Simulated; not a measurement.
Reactions of C5H7F (`C#CC(C)(C)F`).

Isolated molecules relaxed with PBE0-D4/def2-TZVP; ΔE leaves out vibrations. CCSD(T)/CBS adds triple-zeta CCSD(T) − MP2 to the extrapolated MP2 energy (def2 sets, frozen cores). This one scheme is used for every species. DFT in def2-TZVPP. Triplets are unrestricted, without spin–orbit coupling. Elements past krypton have def2 core potentials. For Ge, Sb outer-core shells are correlated without core-valence functions, which leaves a few kJ/mol of doubt a bond. Scalar relativity is left out up to krypton. Each species was taken in one conformer, which may not be the lowest.

```
                                                        reaction  B2PLYP (kJ/mol)  CCSD(T)/CBS(def2) (kJ/mol)
        `C#CC(C)(C)F` + `[OH][SbH2]` → `C#C[O][SbH2]` + `CC(C)F`               41                          54
                                    `C#CC(C)(C)F` → `C=CC(=C)CF`              -45                         -43
                  `C#CC(C)(C)F` → `C#CC(C)F` + `[CH2]` (triplet)              442                         455
`C#CC(C)(C)F` + `[OH][GeH2][OH]` → `C[O][GeH2][OH]` + `C#CC(C)F`               70                          78
                       `C#CC(C)(C)F` + CH₄ → `C#CC(C)(C)C` + H–F              -15                         -32
                      `C#CC(C)(C)F` + HCl → `C#CC(C)(F)Cl` + CH₄               26                          32
                                    `C#CC(C)(C)F` → `CC=C=C(C)F`               -4                           7
                                     `C#CC(C)(C)F` → `FC1C=CCC1`             -109                        -115
                           `C#CC(C)(C)F` + H₂ → `C#CC(C)C` + H–F              -85                         -91
                       `C#CC(C)(C)F` + H₂O → `CC(C)(O)F` + `C#C`                7                          12
```

Largest T1 diagnostic: 0.015, for `C#C[O][SbH2]`.

Wall-clock times of runs on species here (2 to 16 atoms): PBE0-D4/def2-TZVPP single point (21 runs), 0.05 to 7.5 s each on 2 to 4 threads, plus one NVIDIA H100 GPU for one of the runs; PBE0-D4/def2-TZVP vibrational analysis (18 runs), 0.15 s to 7.9 min each on 2 to 4 threads, plus one NVIDIA H100 GPU for one of the runs. They ran on various AMD EPYC, Arm Neoverse and Intel Xeon processors (where recorded). Some hosts and some GPUs were shared, so the times are rough. The program was a development build.
